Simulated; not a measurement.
The numbers below are computed, except where a source is named.
All-electron atom: the rutherfordium ion Rf2+ in [Rn] 5f14 7s2. Level of theory: scalar-relativistic Kohn-Sham, Wu-Cohen GGA, spin-polarised, spherical densities, finite nucleus; Fermi nuclear charge, rms radius 5.95 fm (estimated from 0.836 A^(1/3) + 0.57 fm) (a radial shooting solver on a logarithmic mesh with Libxc functionals).

Local quantities along the radius. ELF = 1/(1 + alpha^2) is the electron localisation function; alpha = (tau - tau_W)/tau_unif compares the Pauli kinetic energy density with that of the uniform gas (summed over spins). tau is taken from the large components.

```
   r/bohr * ELF (the largest magnitude, 1, reaches the edge; | marks zero)
 0.001229 |                                                      *
 0.001679 |                                                      *
 0.002293 |                                                      *
 0.003133 |                                                      *
  0.00428 |                                                     *
 0.005847 |                                                    *
 0.007988 |                                              *
  0.01091 |                              *
  0.01479 |                  *
  0.02021 |                       *
   0.0276 |                                     *
  0.03771 |                                       *
  0.05152 |                         *
  0.07038 |                    *
  0.09616 |                                    *
   0.1314 |                              *
   0.1795 |                  *
   0.2452 |                                     *
   0.3349 |                            *
   0.4576 |                  *
   0.6251 |                                  *
    0.854 |                           *
    1.167 |                          *
    1.594 |                       *
    2.178 |           *
    2.975 |                      *
    4.064 |                                                *
    5.552 |                                                     *
    7.585 |                                                     *
```

On this mesh the ELF has minima near r = 0.015, 0.060, 0.18, 0.39, 0.99, 2.2 bohr, which separate the shells, and maxima near 0.032 (0.75), 0.11 (0.69), 0.29 (0.69), 0.63 (0.64), 1.4 (0.50).

Run time: the calculation behind this took 0.49 s of wall time on one thread of Arm Neoverse N1. The host was shared with other jobs.
